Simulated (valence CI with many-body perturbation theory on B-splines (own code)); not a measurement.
**Which ion has this spectrum?**

A relativistic CI+MBPT calculation for an atom or ion with 33 electrons gives these levels (eV):

| J | Parity | E | g |
| --- | --- | --- | --- |
| 3/2 | odd | 0.00 | 1.34 |
| 3/2 | even | 205.07 | 0.78 |
| 3/2 | odd | 234.69 | 1.46 |
| 5/2 | odd | 241.56 | 1.19 |
| 1/2 | odd | 250.43 | 0.65 |
| 5/2 | even | 264.60 | 1.20 |
| 5/2 | even | 371.69 | 1.47 |
| 1/2 | even | 391.22 | 2.05 |
| 3/2 | even | 393.20 | 1.18 |
| 5/2 | even | 438.45 | 0.96 |
| 3/2 | even | 439.45 | 0.90 |
| 1/2 | even | 439.54 | 0.19 |
| 7/2 | even | 445.62 | 1.02 |
| 5/2 | even | 464.51 | 1.16 |

The energies are calculated, and their last digits are not significant.

Question: Which is it?
A. Th57+
B. Ra55+
C. Pa58+
D. Ac56+

Answer: B. Ra55+, ground level (4s^2 4p1/2^2 4p3/2) J=3/2.

Timing: a run of the calculation behind this took 5.4 min on one thread of Arm Neoverse V1. The host was shared, so the time is rough.
